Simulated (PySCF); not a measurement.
**³³S chemical shifts**

[PySCF 2.14.0 with density-fitted response routines: geometry: GFN2-xTB; shieldings: GIAO PBE0/pcSseg-1; in vacuum; a single conformation; no relativistic terms; rapidly exchanging positions averaged]

Shieldings were converted by a linear fit to measured shifts: ³³S (scatter 33.3 ppm rms vs sulfate, solution or neat liquid). A few per cent of atoms miss by over 2 rms, more outside the fitted compound classes.

Q: Give the ³³S shifts of `S=c1sccs1`, `[SiH3]SCOc1ncsn1`.

A: 
| compound | environment | δ (ppm) |
| --- | --- | --- |
| [S:1]=[c:2]1[s:3][cH:4][cH:5][s:6]1 | S1: sulfur bonded to C | 196 |
| [S:1]=[c:2]1[s:3][cH:4][cH:5][s:6]1 | S3/6: ring sulfur (×2) | 17 |
| [SiH3:1][S:2][CH2:3][O:4][c:5]1[n:6][cH:7][s:8][n:9]1 | S8: aromatic ring sulfur | 77 |
| [SiH3:1][S:2][CH2:3][O:4][c:5]1[n:6][cH:7][s:8][n:9]1 | S2: sulfur bonded to C, Si | -458 |

Q: Match the shifts 1026, 757, -311, -491 ppm to `CC(=S)[SiH2][SiH3]`, `C[SiH2]N[Si@@H](N)S`, `CC(=S)C#CC(C)(C)C`, `FC(F)=C(F)c1ccc(S)cc1`.

A: 1026: CC(=S)[SiH2][SiH3] (thione sulfur); 757: CC(=S)C#CC(C)(C)C (thione sulfur); -311: FC(F)=C(F)c1ccc(S)cc1 (thiol sulfur); -491: C[SiH2]N[Si@@H](N)S (sulfur bonded to Si, H).

Cost: 6 timed runs behind this (PBE0/pcSseg-1 NMR shielding; inputs of 8 to 21 atoms) took 10 s to 2.7 min of wall time each (median 48 s), on one thread of various Arm Neoverse and Intel Xeon processors (where recorded). Some hosts were shared with other jobs, which can slow a run.
